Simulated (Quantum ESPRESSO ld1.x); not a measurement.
The uranium ion U+, configuration [Rn] 5f2 6d2 7s1 (not the ground configuration). Method: Dirac Kohn-Sham, PBEsol, spin-unpolarised, spherical densities, point nucleus; open shells fill j = l - 1/2 first; computed with ld1.x of Quantum ESPRESSO 7.5.

Normalised radial functions P(r) = r R(r) (large component), r in bohr:

```
   r/bohr * 6s1/2, o 5f7/2, + 6d5/2 (the largest magnitude, 0.976, reaches the edge; | marks zero, & curves that meet)
0.0007512                             & *
 0.001026                             & *
 0.001413                             & *
 0.001931                             &  *
 0.002659                             &  *
 0.003633                             &  *
 0.005003                             &   *
 0.006834                             &  *
 0.009412                             &  *
  0.01286                             &*
  0.01771                            *&
  0.02419                         *   o+
  0.03331                        *    o+
  0.04551                        *    |o+
  0.06268                             *o +
  0.08562                             |  o+ *
   0.1179                             |  +  o*
   0.1611                             &        o
   0.2218                   *     +   |           o
   0.3031                     *  +    |         o
   0.4174                             + o     *
   0.5748                  o          |      +       *
   0.7852        o                   *|       +
    1.081    o *                      +
    1.477  *     o         +          |
    2.034            +* o             |
    2.779            +        o  *    |
    3.827                 +        o *|
    5.229                       +    o*
    7.201                           + &
    9.838                             &
```

6s1/2: eigenvalue -56.267 eV, 5 radial nodes at r = 0.0154, 0.0633, 0.163, 0.359, 0.779 bohr, <r> = 1.46 bohr, 90 % of the charge inside 2.07 bohr. 5f7/2 (empty): eigenvalue -11.641 eV, 1 radial node at r = 0.441 bohr, <r> = 1.42 bohr, 90 % of the charge inside 2.29 bohr. 6d5/2 (empty): eigenvalue -8.472 eV, 3 radial nodes at r = 0.157, 0.420, 1.08 bohr, <r> = 2.87 bohr, 90 % of the charge inside 4.36 bohr.

Cost: the calculation behind this needed 2.4 s (wall time) on one thread (processor not recorded).
